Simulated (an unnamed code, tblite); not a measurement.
Series Ta(S)X3: vertical triplet (eV) at several levels, gas phase, relaxed structures; the unnamed code, xTB through tblite. Core potentials for Ta in the def2 sets, no spin–orbit coupling. xTB has no spin-polarisation term. Names give formal oxidation states. The structures are stationary points that may keep the symmetry of their start. Remarks come from the PBE and PBE0 runs and from stability tests at other levels; not every state was tested. HOMO above LUMO (over both spins in singlets and doublets, within one spin in higher multiplets; at PBE or PBE0), or a gap under 0.15 eV within one spin, warns that the state may not be the lowest or that an electron is smeared out.

```
                 species    state            geometry  GFN1-xTB  GFN2-xTB  PBE-D4/def2-TZVP  r2SCAN-D4/def2-TZVP  PBE0-D4/def2-TZVP                                                 remarks
                  TaSCl3  singlet  r2SCAN-D4/def2-SVP      3.19      2.69              3.43                 3.35               3.22                                                       –
                   TaSF3  singlet    PBE0-D4/def2-SVP      3.68      3.29              4.08                 3.97               3.79                                                       –
      TaS(OH)3 (TaSO3H3)  singlet     PBE-D4/def2-SVP      3.92      3.52              4.18                 4.12               3.95                                                       –
TaS(OSiH3)3 (TaSi3SO3H9)  singlet  r2SCAN-D4/def2-SVP      3.53      3.37              4.11                 4.05               3.90                                                       –
 TaS(NMe2)3 (C6H18N3STa)  singlet     PBE-D4/def2-SVP      2.55      2.50              3.58                 3.67               3.82  gap within one spin near zero at PBE or PBE0 (triplet)
 TaS(OiPr)3 (C9H21O3STa)  singlet     PBE-D4/def2-SVP      3.71      3.53              4.04                 4.01               3.88                                                       –
```

Over the 6 species that have every level, the mean is 3.43 at GFN1-xTB, 3.15 at GFN2-xTB, 3.90 at PBE-D4/def2-TZVP, 3.86 at r2SCAN-D4/def2-TZVP, 3.76 at PBE0-D4/def2-TZVP.

Run times: PBE-D4/def2-SVP relaxation in the unnamed code (3 runs, 8 to 35 atoms), 12 s to 2.1 min each on 2 to 4 threads, plus one NVIDIA H100 GPU for 2 of the runs. Each time covers all that its run computed. The hosts and some GPUs were shared with other jobs. The unnamed code was a development build.
